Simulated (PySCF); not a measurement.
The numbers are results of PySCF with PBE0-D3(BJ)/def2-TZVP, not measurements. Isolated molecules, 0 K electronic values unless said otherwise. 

Reference species (SMILES): `CC(C)=[SiH2]` (neutral, multiplicity 1).

| Quantity | Value |
|---|---|
| HOMO–LUMO gap | 4.90 eV |
| dipole moment | 0.17 D |

Changed species: `C1C[SiH2]C1`.

Question: Predict the effect on the HOMO–LUMO gap and dipole moment.

Answer: the HOMO–LUMO gap rises by 3.37 eV, to 8.27 eV; the dipole moment rises by 0.40 D, to 0.57 D.
